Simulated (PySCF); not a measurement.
Geometry (Å), atoms numbered from 1 in this order:
```xyz
11

Ru    0.0075   -0.0074    0.0033
Br    0.0850   -0.0076    2.5411
Br   -0.0665   -0.0057   -2.5344
C     1.9628   -0.0196   -0.0489
O     3.0931   -0.0262   -0.0777
C    -1.9479    0.0040    0.0476
O    -3.0786    0.0104    0.0665
C     0.0204    1.9480    0.0031
O     0.0327    3.0787    0.0008
C    -0.0027   -1.9648    0.0102
O    -0.0077   -3.0953    0.0193
```

Geometry: PBE0-D3(BJ)/def2-SVP; GIAO shifts from PySCF 2.14.0 with density-fitted response routines, gas phase, scalar relativity only through the core potential, averaged over equivalent atoms.

At PBE0/pcSseg-1 (def2-TZVP on Ru) (258 basis functions, 76 s wall time on 1 thread of an Intel Xeon 6975P-C, shared host):
```json
{"atoms": "Br2/Br3", "δ (ppm)": "-967.2"}
{"atoms": "C4/C6/C8/C10", "δ (ppm)": "209.9"}
{"atoms": "O5/O7/O9/O11", "δ (ppm)": "423.6"}
```

Referencing at the same level of theory: ⁷⁹Br (σ = 2584.45 ppm) against HBr; TMS for ¹³C (σ = 184.41 ppm); ¹⁷O (σ = 334.56 ppm) against H2O.

Predict the values at wB97X-D/pcSseg-1 (def2-TZVP on Ru) on the same geometry.

Answers


```tsv
atoms	δ at wB97X-D/pcSseg-1 (def2-TZVP on Ru)	change
Br2/Br3	-1083.1	-115.9
C4/C6/C8/C10	212.8	+2.9
O5/O7/O9/O11	426.2	+2.6
```

δ = σ(ref) − σ, references computed at the same level: HBr for ⁷⁹Br (σ = 2576.00 ppm); TMS for ¹³C (σ = 184.54 ppm); ¹⁷O (σ = 333.19 ppm) against H2O.

The largest change is at Br2/Br3 (bromine bonded to Ru). Cost: 258 basis functions, 82 s wall time on 1 thread of an Intel Xeon 6975P-C, shared host.

Ru is described by an effective core potential, so it has no shielding of its own here; spin–orbit effects on the atoms bonded to it, which can be large, are absent, and the values of these neighbours are rough. Relativistic effects, spin–orbit coupling among them, are left out; they matter for Br and for the light atoms bonded to it. Unscaled 17O shifts of doubly bonded oxygen tend to come out too high, by tens of ppm or more. Experimental scales use liquid or dissolved standards, which lie at an offset from isolated H2O (liquid H2O: subtract about 36 ppm).
